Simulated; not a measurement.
Basis sets compared for Cu(NCMe)(SH) (C2H4CuNS). The state is a singlet with charge 0. Geometry PBE0-D4/def2-SVP. The program on 2 threads of AMD EPYC 9R45 on a shared host; times are rough, and most runs start from earlier orbitals.

```xyz
9

C    -0.1723   -0.7550    0.3816
C    -0.3808   -2.0961    0.8830
Cu    0.2266    2.0590   -0.6257
N    -0.0078    0.3173   -0.0171
S     0.4648    4.0841   -1.2861
H    -1.0384   -2.0663    1.7640
H     0.5808   -2.5459    1.1705
H    -0.8509   -2.7194    0.1084
H     1.1780    3.7223   -2.3786
```

Binding counts from free atoms (C triplet, Cu doublet, N quartet, S triplet, H doublet) in the same basis, without a counterpoise term.

```json
{"level": "HF/STO-3G", "functions": "46", "energy (Eh)": "-2144.2160", "HOMO (eV)": "-1.97", "LUMO (eV)": "4.56", "binding per atom (eV)": "–", "wall time": "0.35 s"}
{"level": "PBE-D4/def2-SVP", "functions": "111", "energy (Eh)": "-2171.0902", "HOMO (eV)": "-3.98", "LUMO (eV)": "-1.57", "binding per atom (eV)": "4.09", "wall time": "0.6 s"}
{"level": "PBE0-D4/def2-SVP", "functions": "111", "energy (Eh)": "-2171.1304", "HOMO (eV)": "-5.00", "LUMO (eV)": "-0.69", "binding per atom (eV)": "3.94", "wall time": "0.9 s"}
```

(1) Estimate the rows for HF/def2-TZVP, PBE-D4/def2-TZVP (with forces), PBE0-D4/def2-TZVP.

Results:

(1) 
```json
{"level": "HF/def2-TZVP", "functions": "199", "energy (Eh)": "-2169.0830", "HOMO (eV)": "-7.72", "LUMO (eV)": "2.00", "binding per atom (eV)": "2.63", "wall time": "1.2 s"}
{"level": "PBE-D4/def2-TZVP (with forces)", "functions": "199", "energy (Eh)": "-2171.6343", "HOMO (eV)": "-4.35", "LUMO (eV)": "-1.80", "binding per atom (eV)": "4.02", "wall time": "1.5 s"}
{"level": "PBE0-D4/def2-TZVP", "functions": "199", "energy (Eh)": "-2171.6613", "HOMO (eV)": "-5.35", "LUMO (eV)": "-0.87", "binding per atom (eV)": "3.88", "wall time": "1.9 s"}
```
